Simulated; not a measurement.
Correlation energies of C7H8O2S, SMILES `CS(=O)(=O)c1ccccc1` by basis set

```xyz
18

C    -0.7167   -0.9057   -2.4102
S    -1.3773    0.3233   -1.3190
O    -1.2283    1.5998   -1.9620
O    -2.6685   -0.1325   -0.8827
C    -0.2790    0.2734    0.0665
C    -0.5570   -0.5831    1.1217
C     0.3111   -0.6245    2.2007
C     1.4386    0.1848    2.2163
C     1.7010    1.0449    1.1590
C     0.8393    1.0940    0.0752
H    -0.7382   -1.8754   -1.9151
H     0.2975   -0.6282   -2.6928
H    -1.3683   -0.9103   -3.2852
H    -1.4556   -1.1875    1.0969
H     0.1031   -1.2838    3.0351
H     2.1135    0.1518    3.0639
H     2.5749    1.6851    1.1825
H     1.0098    1.7738   -0.7508
```

The species carries charge 0 and has multiplicity 1. All single points use the PBE0-D4/def2-TZVP geometry. It is one conformer, not always the lowest. Frozen core, restricted reference, the Gaussian-basis code of the program. CBS rows extrapolate triple and quadruple zeta; past MP2 they add the triple-zeta difference.

```csv
basis,HF (Eh),MP2 corr.,CCSD corr.,(T),CCSD(T) total
def2-SVP,-816.45925,-1.42819,-1.47854,-0.05892,-817.99671
def2-TZVPP,-817.13922,-1.77551,-1.80192,-0.09130,-819.03244
def2-QZVPP,-817.17113,-1.90304,–,–,–
CBS(def2),-817.17553,-1.99751,-2.02392,as TZ,-819.29075
```

Wall times of runs on this molecule (18 atoms): CCSD(T)/def2-SVP single point, 2.6 s; CCSD(T)/def2-TZVPP single point, 21 s. They ran on one NVIDIA H100 GPU, with 4 threads of AMD EPYC 7R13. The hosts and some GPUs were shared with other jobs. The program was a development build.
